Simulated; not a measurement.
The nobelium ion No29+, 73 electrons, occupied as [Xe] 4f14 5d5.

All-electron calculation, Dirac Kohn-Sham, relativistic LDA (MacDonald-Vosko exchange, VWN5 correlation), spin-unpolarised, spherical densities, finite nucleus; open shells fill j = l - 1/2 first; Fermi nuclear charge, rms radius 5.9 fm (estimated from 0.836 A^(1/3) + 0.57 fm). Program: a radial shooting solver on a logarithmic mesh with Libxc functionals.

Energy parts (eV):
total: -987685.15
kinetic: 1285486.18
electron-nucleus: -2561666.29
Hartree: 300169.13
exchange-correlation: -11674.17

Orbitals (lengths in bohr, moments of r in powers of bohr; r(90%) holds 90 % of the orbital's charge):
\begin{tabular}{lrrrr}
orbital & occ. & eigenvalue (eV) & <1/r> & r(90%) \\ \hline
1s1/2 & 2 & -149039.3 & 148.4 & 0.0219 \\
2s1/2 & 2 & -29681.40 & 38.52 & 0.0768 \\
2p1/2 & 2 & -28801.84 & 38.59 & 0.0658 \\
2p3/2 & 4 & -22430.85 & 25.62 & 0.0812 \\
3s1/2 & 2 & -8341.574 & 13.84 & 0.186 \\
3p1/2 & 2 & -7929.695 & 13.78 & 0.178 \\
3p3/2 & 4 & -6417.652 & 10.32 & 0.207 \\
3d3/2 & 4 & -5774.192 & 10.23 & 0.184 \\
3d5/2 & 6 & -5485.971 & 9.613 & 0.191 \\
4s1/2 & 2 & -2824.136 & 5.974 & 0.387 \\
4p1/2 & 2 & -2630.356 & 5.875 & 0.386 \\
4p3/2 & 4 & -2210.354 & 4.686 & 0.439 \\
4d3/2 & 4 & -1905.567 & 4.527 & 0.438 \\
4d5/2 & 6 & -1830.762 & 4.309 & 0.453 \\
4f5/2 & 6 & -1428.721 & 4.093 & 0.438 \\
4f7/2 & 8 & -1407.247 & 4.012 & 0.445 \\
5s1/2 & 2 & -1222.761 & 2.853 & 0.736 \\
5p1/2 & 2 & -1138.041 & 2.764 & 0.753 \\
5p3/2 & 4 & -1010.273 & 2.339 & 0.837 \\
5d3/2 & 4 & -880.5260 & 2.196 & 0.879 \\
5d5/2 & 1 & -858.4466 & 2.121 & 0.901 \\
6s1/2 & 0 & -677.8774 & 1.616 & 1.24 \\
6p1/2 & 0 & -638.3862 & 1.566 & 1.28 \\
6p3/2 & 0 & -585.3731 & 1.387 & 1.39 \\
\end{tabular}

The highest occupied level is 5d5/2 at -858.45 eV. For comparison, the ionisation energy in NIST's Atomic Spectra Database is 875 eV (theoretical). In exact Kohn-Sham theory the highest level is minus the ionisation energy, but local and semilocal functionals leave it too shallow, through self-interaction and a potential that decays too fast; potentials with the right tail come closer. Summed over all electrons, <r^2> = 8.554 bohr^2, which gives a Langevin (diamagnetic) susceptibility term of -6.77 x 10^-6 cm^3/mol. The density falls to 0.001 e/bohr^3 at r = 1.46 bohr. The electron density at the nucleus is 1.42e+07 e/bohr^3.

Beside tabulated values, note that spin-unpolarised runs miss the spin-polarisation part of the exchange energy of open shells.

Time and hardware: the calculation behind this took 0.14 s on one thread (processor not recorded).
